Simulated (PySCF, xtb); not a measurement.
C3H8OSi2, SMILES [SiH2]1[Si@@H](C=C1)OC.

GFN2-xTB run with xtb at its own geometry gives an orbital gap of 3.26 eV and a dipole moment of 1.56 D.

The structure is a stationary point at B3LYP-D3(BJ)/def2-SVP. The structure was generated by enumeration; whether it is a known compound was not checked. The values are those of a single conformer.

Problem. What does r2SCAN/def2-TZVP (PySCF) give? (The exact figures need the calculation; the answer reports its results.)

Solution. gap 4.91 eV (levels -6.51 and -1.60 eV), dipole 1.26 D.
